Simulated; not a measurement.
Reaction (formal exchange of groups at a C–Si bond): `P[SiH2]CCl` + `BN=C` → `C=NBCCl` + `[SiH3]P`

Gas-phase electronic energies from the program, PBE0-D4/def2-TZVP geometries. CCSD(T)/CBS is the MP2 limit (def2-TZVPP, def2-QZVPP) plus CCSD(T) − MP2 in def2-TZVPP, frozen cores. This one scheme is used for every species. DFT in def2-TZVPP. B3LYP here is the variant with VWN-RPA as its local correlation; programs differ in this. Each species was taken in one conformer, which may not be the lowest.

`P[SiH2]CCl`:

```xyz
10

P    -1.157   -1.651   -0.830
Si   -0.789    0.169    0.435
C     0.930    0.926    0.233
Cl    2.189   -0.241    0.717
H     0.110   -2.216   -0.522
H    -0.690   -1.021   -2.016
H    -0.977   -0.196    1.862
H    -1.787    1.207    0.058
H     1.126    1.213   -0.800
H     1.044    1.810    0.863
```

`BN=C`:

```xyz
7

B     0.799    0.873   -0.543
N    -0.030   -0.032    0.020
C    -0.791   -0.864    0.537
H     1.685    1.330    0.120
H     0.618    1.186   -1.684
H    -0.578   -1.936    0.495
H    -1.704   -0.557    1.055
```

`C=NBCCl`:

Cartesian coordinates in Å:
```
C 0.088 -1.502 1.425
N 0.181 -0.404 0.859
B 0.266 0.775 0.205
C -0.188 0.945 -1.297
Cl -0.823 -0.528 -2.079
H 0.907 -2.227 1.402
H -0.815 -1.787 1.972
H 0.702 1.728 0.788
H 0.650 1.294 -1.905
H -0.968 1.707 -1.369
```

`[SiH3]P`:

```xyz
7

Si   -0.077    0.559   -0.594
P     0.836   -0.917    0.846
H     0.251    0.116   -1.974
H     0.550    1.885   -0.351
H    -1.552    0.691   -0.466
H    -0.130   -1.923    0.574
H     0.121   -0.411    1.965
```

```csv
level,ΔE (eV)
PBE-D4,-0.09
r2SCAN-D4,-0.10
B3LYP-D4,-0.10
ωB97X-V,-0.11
CCSD(T)/def2-TZVPP,-0.12
MP2/def2-QZVPP,-0.09
SCS-MP2/def2-QZVPP,-0.11
HF/CBS(def2),-0.18
```

(1) What does CCSD(T)/CBS give? (Estimate.)

Largest T1 diagnostic among the species: 0.016.

Answers

(1) Computed: -0.10 eV. The listed levels differ from it by 0.01, 0.00, 0.00, -0.01, -0.02, 0.01, -0.01, -0.08 eV.

The D4 term adds +0.03 eV with B3LYP and +0.02 eV with PBE0; it sums over pairs of atoms, weighted by their polarisabilities, and B3LYP, whose exchange is more repulsive, gets the larger term. In def2-TZVPP, CCSD(T) changes the Hartree–Fock value by +0.07 eV (the triples alone add +0.01 eV) and MP2 changes it by +0.08 eV.

CCSD(T)/CBS has its own doubt, a few kJ/mol and more with outer-core shells, so smaller differences from it don't rank the levels.

Wall times of runs on species here (7 to 10 atoms): PBE-D4/def2-TZVPP single point (4 runs), 1.2 to 4.2 s each on 2 to 4 threads; r2SCAN-D4/def2-TZVPP single point (4 runs), 2.4 to 8 s each on 2 to 4 threads; wB97X-V/def2-TZVPP single point (4 runs), 3.7 to 14 s each on 2 to 4 threads; MP2/def2-QZVPP single point (3 runs), 7.5 to 31 s each on 2 to 4 threads; PBE0-D4/def2-TZVP relaxation (4 runs), 8 to 44 s each on 2 to 4 threads; PBE0-D4/def2-TZVP vibrational analysis (3 runs), 40 s to 3.4 min each on 2 threads. They ran on Arm Neoverse V1 or Intel Xeon 6975P-C (where recorded). Some hosts were shared with other jobs. The program was a development build.
